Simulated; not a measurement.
Reactions of `[SH][Zn][Cl]`.

Isolated molecules relaxed with PBE0-D4/def2-TZVP; ΔE leaves out vibrations. CCSD(T)/CBS is the MP2 limit (def2-TZVPP, def2-QZVPP) plus CCSD(T) − MP2 in def2-TZVPP, frozen cores. This one scheme is used for every species, atoms too. Functionals use def2-TZVPP. B3LYP here is the variant with VWN-RPA as its local correlation; programs differ in this. No spin–orbit coupling; open shells (•) take unrestricted orbitals. Spin–orbit coupling would lower the free atoms: a little for Cl, S. For Br outer-core shells are correlated without core-valence functions, so the limit isn't a true one: a few kJ/mol of doubt a bond, and 10 to 20 or more in all where bonds break to atoms. Scalar relativity is left out up to krypton. Each species was taken in one conformer, which may not be the lowest.

```
                                                                                                                                 reaction  B2PLYP (kJ/mol)  B3LYP-D4 (kJ/mol)  CCSD/CBS(def2) (kJ/mol)  CCSD(T)/CBS(def2) (kJ/mol)
`[SH][Zn][Cl]` + `[OH][Al-]1([F])[O]C(C(F)(F)F)=CC(C(F)(F)F)=[O+]1` → `[OH][Zn][SH]` + `FC(F)(F)C1=CC(C(F)(F)F)=[O+][Al-]([F])([Cl])[O]1`               75                 75                       79                          75
                                                                                              `[SH][Zn][Cl]` + H₂S → `[SH][Zn][SH]` + HCl               37                 36                       40                          37
                                                                                           `[SH][Zn][Cl]` + `CC` → `C[CH2][Zn][SH]` + HCl              161                159                      168                         162
                                                                                              `[SH][Zn][Cl]` + HCl → `[Cl][Zn][Cl]` + H₂S              -34                -32                      -37                         -34
                                                                                               `[SH][Zn][Cl]` → Cl• + H• + S• + Zn (atom)              904                899                      923                         942
                                                                               `[SH][Zn][Cl]` + `COB(Br)Br` → `[Cl][Zn][Br]` + `COB(S)Br`              -43                -43                      -47                         -45
                                                                                            `[SH][Zn][Cl]` + CH₃SH → `C[S][Zn][Cl]` + H₂S               12                 10                       12                          11
                                                                                              `[SH][Zn][Cl]` + H₂O → `[OH][Zn][SH]` + HCl               91                 93                      100                          98
                                                                                            `[SH][Zn][Cl]` + CH₃OH → `C[O][Zn][Cl]` + H₂S               65                 67                       70                          70
                                                                                          `[SH][Zn][Cl]` + CH₃OH → `O[CH2][Zn][SH]` + HCl              169                165                      180                         174
```

Largest T1 diagnostic: 0.017, for Zn (atom).

Wall times of runs on species here (2 to 18 atoms): PBE0-D4/def2-TZVPP single point (19 runs), 0.2 to 7.5 s each on 2 to 11 threads, plus one NVIDIA H100 GPU for 2 of the runs; B3LYP-D4/def2-TZVPP single point (19 runs), 0.25 to 12 s each on 2 to 11 threads, plus one NVIDIA H100 GPU for 2 of the runs; CCSD(T)/def2-TZVPP single point (10 runs), 0.25 s to 2.5 min each on 2 to 11 threads, plus one NVIDIA H100 GPU for 2 of the runs; PBE0-D4/def2-TZVP relaxation (19 runs), 0.6 to 52 s each on 2 to 11 threads, plus one NVIDIA H100 GPU for 2 of the runs; MP2/def2-QZVPP single point (4 runs), 6 to 25 s each on 4 to 11 threads, plus one NVIDIA H100 GPU for 2 of the runs; PBE0-D4/def2-TZVP vibrational analysis (16 runs), 0.8 s to 7.7 min each on 2 to 4 threads. They ran on various AMD EPYC, Arm Neoverse and Intel Xeon processors (where recorded). Some hosts were shared, and the program was a development build.
